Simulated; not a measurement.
The numbers below are computed, except where a source is named.
Problem. The mean radii <r> (bohr) of the occupied orbitals of an atom or ion are listed with their occupations. Level of theory: non-relativistic Kohn-Sham, PBE, spin-polarised, spherical densities, point nucleus (a radial shooting solver on a logarithmic mesh with Libxc functionals).

| orbital | occ. | <r> |
|---|---|---|
| 1s up | 1 | 0.01558 |
| 1s down | 1 | 0.01558 |
| 2s up | 1 | 0.06509 |
| 2s down | 1 | 0.06509 |
| 2p up | 3 | 0.05485 |
| 2p down | 3 | 0.05485 |
| 3s up | 1 | 0.1614 |
| 3s down | 1 | 0.1614 |
| 3p up | 3 | 0.1528 |
| 3p down | 3 | 0.1528 |
| 3d up | 5 | 0.1321 |
| 3d down | 5 | 0.1321 |
| 4s up | 1 | 0.3411 |
| 4s down | 1 | 0.3410 |
| 4p up | 3 | 0.3396 |
| 4p down | 3 | 0.3395 |
| 4d up | 5 | 0.3337 |
| 4d down | 5 | 0.3336 |
| 4f up | 7 | 0.3166 |
| 4f down | 7 | 0.3164 |
| 5s up | 1 | 0.6930 |
| 5s down | 1 | 0.6910 |
| 5p up | 3 | 0.7184 |
| 5p down | 3 | 0.7162 |
| 5d up | 5 | 0.7853 |
| 5d down | 5 | 0.7823 |
| 6s up | 1 | 1.460 |
| 6s down | 1 | 1.479 |
| 6p up | 3 | 1.581 |
| 5f up | 7 | 1.012 |
| 6p down | 1 | 1.610 |

Name the element and its charge. Open shells, if any, are filled with parallel spins first.

Solution. Z = 97, berkelium, charge +6: Bk6+ in [Hg] 5f7 6p4. The 1s radius gives Z: for a bare nucleus <r> = 1.5/Z, 0.01546 bohr for Z = 97, and screening makes it slightly larger (0.01558 here). The occupations add up to 91, and the charge is Z minus that.

Timing: the calculation behind this took 0.24 s (wall time) on one thread (processor not recorded).
